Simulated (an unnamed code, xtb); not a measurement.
Relative energy of two structures of C2H7AlS2

Structure I is `[CH3][Al]([SH])[CH2]S`, a singlet and structure II is a singlet given by its coordinates. Both are isolated molecules in the gas phase, relaxed with B3LYP-D3(BJ)/def2-SVP; the shapes shown needn't be the lowest conformers.

I (Å):

```xyz
12

C    -1.9098    0.2754   -0.7140
C     1.3864    0.0523    0.3468
Al   -0.3795    0.9429    0.3026
S    -0.5739    2.7725    1.4900
S     2.7708    1.0365    1.0592
H    -2.7620    0.0588   -0.0469
H    -2.2613    1.0315   -1.4374
H    -1.6798   -0.6448   -1.2754
H     0.7065    2.6482    1.9314
H     1.3016   -0.8181    1.0227
H     1.6827   -0.3660   -0.6300
H     2.6640    2.1147    0.2482
```

II (Å):

```csv
atom,x (Å),y (Å),z (Å)
C,-1.5272,1.3069,-0.4089
C,1.5434,0.6319,0.7684
Al,0.4142,1.3402,-0.6890
S,1.3869,-0.9699,-0.3287
S,1.0855,0.4365,2.4878
H,-2.0621,1.0009,-1.3239
H,-1.8324,0.6184,0.3974
H,-1.9069,2.3093,-0.1420
H,1.1465,2.0480,-1.9001
H,2.6183,0.8494,0.7172
H,0.2462,-1.4135,0.2488
H,-0.2027,0.8414,2.3784
```

Close contacts (Å): C1–Al3 1.96, C2–Al3 1.98, C2–S4 1.95, C2–S5 1.79, Al3–S4 2.53, C1–H6 1.10, C1–H7 1.10, C1–H8 1.10, C2–H10 1.10, Al3–H9 1.58, S4–H11 1.35, S5–H12 1.35.

Problem. Estimate which is lower in electronic energy at CCSD(T)/def2-SVP + ΔMP2/def2-TZVPP, and by roughly how much.

Solution. The CCSD(T)/def2-SVP + ΔMP2/def2-TZVPP calculation puts structure I lower, by 35.0 kcal/mol.

Level by level:

```json
{"level": "B3LYP-D3(BJ)/def2-SVP", "geometry": "B3LYP-D3(BJ)/def2-SVP", "E(II) − E(I) (kcal/mol)": "+34.7", "departure from the last row (kcal/mol)": "−0.3", "job, with rough time for the two": "optimisation, 2.4 min"}
{"level": "HF/def2-SVP", "geometry": "B3LYP-D3(BJ)/def2-SVP", "E(II) − E(I) (kcal/mol)": "+40.5", "departure from the last row (kcal/mol)": "+5.5", "job, with rough time for the two": "part of the CCSD(T) run"}
{"level": "MP2/def2-SVP", "geometry": "B3LYP-D3(BJ)/def2-SVP", "E(II) − E(I) (kcal/mol)": "+35.8", "departure from the last row (kcal/mol)": "+0.8", "job, with rough time for the two": "part of the CCSD(T) run"}
{"level": "CCSD(T)/def2-SVP", "geometry": "B3LYP-D3(BJ)/def2-SVP", "E(II) − E(I) (kcal/mol)": "+34.9", "departure from the last row (kcal/mol)": "−0.1", "job, with rough time for the two": "single point"}
{"level": "CCSD(T)/def2-SVP + ΔMP2/def2-TZVPP", "geometry": "B3LYP-D3(BJ)/def2-SVP", "E(II) − E(I) (kcal/mol)": "+35.0", "departure from the last row (kcal/mol)": "", "job, with rough time for the two": "single point, 72 s"}
```

None of the levels shown reverses the order. The largest departure from CCSD(T)/def2-SVP + ΔMP2/def2-TZVPP is that of HF/def2-SVP, 5.5 kcal/mol. Levels run at GFN2-xTB geometries aren't shown. The last row adds to CCSD(T) the change of the MP2 difference between the two basis sets, here +0.1 kcal/mol.

With thermal terms from frequencies at re-optimised GFN2-xTB minima (ideal gas, soft modes damped towards free rotors, one conformer each, 298.15 K, 1 atm): on the last row, ΔE + ΔZPE = +32.8, ΔH = +32.6, ΔG = +33.1 kcal/mol.

The correlated steps freeze 17 core orbitals. Run with the unnamed code, xtb 6.7.1; the last row on 2 threads of Intel(R) Xeon(R) Processor @ 2.50GHz (Skylake/Cascade Lake) on a shared host.

Wall times with 12 atoms in the input: unnamed code (10 runs), 0.57 to 84 s each. They ran on 2 threads of Intel Xeon at 2.5 GHz (Skylake/Cascade Lake). The times give a sense of scale. The machines were shared with other jobs. The unnamed code was a development build.
